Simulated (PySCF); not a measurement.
29Si chemical shifts

Method: geometry from GFN2-xTB, shieldings: GIAO PBE0/pcSseg-1, in PySCF (equivalent nuclei averaged, one computed conformer, isolated molecule, non-relativistic Hamiltonian).

Shieldings were converted by a linear fit to measured shifts: 29Si (scatter 8.9 ppm rms, 25.8 ppm with the 6 outliers that the fit left out vs TMS, solution or neat liquid). Occasional misses reach two or three times the rms, and more in compound classes unlike the fitted ones.

**Question.** Give the 29Si shifts of `O[Si@@H](Cc1ccco1)[SiH2]S`, `C#C[C@@]1([S@](C)=O)C[SiH2]O[SiH2]1`, `FC[C@H]([SiH2]C[SiH3])C(Cl)Cl`, `C#C[SiH2][Si@H](O[SiH3])C(C)C`, `[SiH3]O[SiH2]OCc1cccs1`, `C#CC[C@@H](C)[Si@@H]([SiH3])O[SiH3]`.

**Answer.** 
| compound | environment | δ (ppm) |
| --- | --- | --- |
| [OH:1][Si@@H:2]([CH2:3][c:4]1[cH:5][cH:6][cH:7][o:8]1)[SiH2:9][SH:10] | Si2: silicon bonded to C, O, Si, H | -10.9 |
| [OH:1][Si@@H:2]([CH2:3][c:4]1[cH:5][cH:6][cH:7][o:8]1)[SiH2:9][SH:10] | Si9: silicon bonded to S, Si, 2 H | -54.5 |
| [CH:1]#[C:2][C@@:3]1([S@:4]([CH3:5])=[O:6])[CH2:7][SiH2:8][O:9][SiH2:10]1 | Si10: silicon bonded to C, O, 2 H, in a 5-membered ring | -3.9 |
| [CH:1]#[C:2][C@@:3]1([S@:4]([CH3:5])=[O:6])[CH2:7][SiH2:8][O:9][SiH2:10]1 | Si8: silicon bonded to C, O, 2 H, in a 5-membered ring | -8.3 |
| [F:1][CH2:2][C@H:3]([SiH2:4][CH2:5][SiH3:6])[CH:7]([Cl:8])[Cl:9] | Si4: silicon bonded to 2 C, 2 H | -31.4 |
| [F:1][CH2:2][C@H:3]([SiH2:4][CH2:5][SiH3:6])[CH:7]([Cl:8])[Cl:9] | Si6: silicon bonded to C, 3 H | -68.8 |
| [CH:1]#[C:2][SiH2:3][Si@H:4]([O:5][SiH3:6])[CH:7]([CH3:8])[CH3:9] | Si4: silicon bonded to C, O, Si, H | -11.9 |
| [CH:1]#[C:2][SiH2:3][Si@H:4]([O:5][SiH3:6])[CH:7]([CH3:8])[CH3:9] | Si6: silicon bonded to O, 3 H | -43.2 |
| [CH:1]#[C:2][SiH2:3][Si@H:4]([O:5][SiH3:6])[CH:7]([CH3:8])[CH3:9] | Si3: silicon bonded to C, Si, 2 H | -99.4 |
| [SiH3:1][O:2][SiH2:3][O:4][CH2:5][c:6]1[cH:7][cH:8][cH:9][s:10]1 | Si3: silicon bonded to 2 O, 2 H | -41.9 |
| [SiH3:1][O:2][SiH2:3][O:4][CH2:5][c:6]1[cH:7][cH:8][cH:9][s:10]1 | Si1: silicon bonded to O, 3 H | -44.8 |
| [CH:1]#[C:2][CH2:3][C@@H:4]([CH3:5])[Si@@H:6]([SiH3:7])[O:8][SiH3:9] | Si6: silicon bonded to C, O, Si, H | -9.8 |
| [CH:1]#[C:2][CH2:3][C@@H:4]([CH3:5])[Si@@H:6]([SiH3:7])[O:8][SiH3:9] | Si9: silicon bonded to O, 3 H | -42.8 |
| [CH:1]#[C:2][CH2:3][C@@H:4]([CH3:5])[Si@@H:6]([SiH3:7])[O:8][SiH3:9] | Si7: silicon bonded to Si, 3 H | -115.3 |

Timing: 6 timed runs behind this (PBE0/pcSseg-1 NMR shielding; inputs of 20 to 23 atoms) needed 65 s to 1.9 min of wall time each (median 1.9 min), on one thread of Arm Neoverse N1 or Arm Neoverse V1. The hosts were shared with other jobs.
